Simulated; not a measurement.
Isoelectronic series with 42 electrons, all held in the configuration [Kr] 4d6, which need not be the ground one along the series. Method: scalar-relativistic Kohn-Sham, r2SCAN, spin-polarised, spherical densities, finite nucleus; open shells are filled with parallel spins first (spin-orbit coupling, left out, can overturn this in heavy ions); meta-GGA in the generalised Kohn-Sham scheme; Fermi nuclear charge, rms radius of each element as measured or else 0.836 A^(1/3) + 0.57 fm; computed with a radial shooting solver on a logarithmic mesh with Libxc functionals. Total energies (hartree) and mean radii <r> (bohr) (* marks an orbital that is empty in some or all of the ions):

| ion | E (hartree) | 5s up* | 4d down | 4d up |
|---|---|---|---|---|
| I11+ | -7078.16419 | 1.439 | 0.8246 | 0.8216 |
| Ba14+ | -8068.8932 | 1.263 | 0.7275 | 0.7253 |
| Pr17+ | -9132.3867 | 1.128 | 0.6525 | 0.6508 |
| Sm20+ | -10270.0691 | 1.020 | 0.5923 | 0.5909 |
| Tb23+ | -11483.6471 | 0.9317 | 0.5427 | 0.5416 |
| Er26+ | -12774.8071 | 0.8571 | 0.5011 | 0.5002 |
| Lu29+ | -14145.6368 | 0.7933 | 0.4656 | 0.4648 |
| W32+ | -15598.4276 | 0.7380 | 0.4349 | 0.4342 |
| Ir35+ | -17135.5634 | 0.6896 | 0.4080 | 0.4074 |
| Hg38+ | -18759.7881 | 0.6467 | 0.3842 | 0.3837 |
| Bi41+ | -20474.1936 | 0.6084 | 0.3631 | 0.3626 |
| Rn44+ | -22281.9168 | 0.5739 | 0.3442 | 0.3437 |
| Ac47+ | -24187.5294 | 0.5426 | 0.3271 | 0.3267 |
| U50+ | -26194.1300 | 0.5141 | 0.3116 | 0.3112 |
| Am53+ | -28307.8060 | 0.4879 | 0.2974 | 0.2971 |
| Cf56+ | -30534.4734 | 0.4638 | 0.2845 | 0.2842 |
| Md59+ | -32879.0262 | 0.4414 | 0.2726 | 0.2724 |
| Rf62+ | -35349.1798 | 0.4206 | 0.2616 | 0.2614 |
| Bh65+ | -37954.0772 | 0.4011 | 0.2515 | 0.2513 |
| Ds68+ | -40701.6309 | 0.3828 | 0.2420 | 0.2419 |
| Lv74+ | -46676.8310 | 0.3492 | 0.2250 | 0.2249 |

Run times: 21 timed runs behind this needed 0.22 to 0.24 s of wall time each (median 0.23 s), on one thread (processor not recorded).
